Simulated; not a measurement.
Ionisation ladder of praseodymium, from Pr XVII to Pr XXV. Each ion is in the ground configuration listed by NIST, and IE = E(next ion) - E(this ion). Calculated with a radial shooting solver on a logarithmic mesh with Libxc functionals: scalar-relativistic Kohn-Sham, SCAN, spin-polarised, spherical densities, finite nucleus; open shells are filled with parallel spins first (spin-orbit coupling, left out, can overturn this in heavy ions); meta-GGA in the generalised Kohn-Sham scheme; Fermi nuclear charge, rms radius 4.8919 fm.

\begin{tabular}{lrrrrrrrrr}
species & configuration & E (hartree) & IE, Delta-SCF (eV) & -e(HOMO) (eV) & HOMO & <r> HOMO (bohr) & IE, NIST (eV) & kind & error (eV) \\ \hline
Pr XVII & [Kr] 4d7 & -9149.2651 & 445.74 & 430.06 & 4d down & 0.661 & 445 & theory & +0.7 \\
Pr XVIII & [Kr] 4d6 & -9132.8847 & 477.63 & 461.81 & 4d down & 0.652 & 478 & theory & -0.4 \\
Pr XIX & [Kr] 4d5 & -9115.3320 & 522.34 & 505.61 & 4d up & 0.642 & 516 & theory & +6.3 \\
Pr XX & [Kr] 4d4 & -9096.1363 & 556.47 & 539.51 & 4d up & 0.634 & 554 & theory & +2.5 \\
Pr XXI & [Kr] 4d3 & -9075.6864 & 591.01 & 573.88 & 4d up & 0.626 & 590 & theory & +1.0 \\
Pr XXII & [Kr] 4d2 & -9053.9672 & 626.05 & 608.69 & 4d up & 0.619 & 627 & theory & -0.9 \\
Pr XXIII & [Kr] 4d1 & -9030.9601 & 661.32 & 643.84 & 4d up & 0.611 & 663 & theory & -1.7 \\
Pr XXIV & [Kr] & -9006.6572 & 813.81 & 796.06 & 4p & 0.591 & 803 & theory & +10.8 \\
Pr XXV & [Ar] 3d10 4s2 4p5 & -8976.7501 & 849.78 & 832.22 & 4p down & 0.586 & 840 & theory & +9.8 \\
\end{tabular}

Reference values: NIST Atomic Spectra Database (exp. = measured, semi-emp. = semi-empirical, theory = theoretical value adopted there). The ionisation energy per charge of the ion left behind rises most, in proportion, at Pr XXIV ([Kr]), from 28.753 to 33.909 eV. Open shells are spherical and high-spin; term and fine-structure splittings are not resolved. Spin-orbit splitting is averaged out at the scalar-relativistic level.

Run times: 10 timed runs behind this took 0.13 to 2.5 s of wall time each (median 0.14 s), on one thread (processor not recorded).
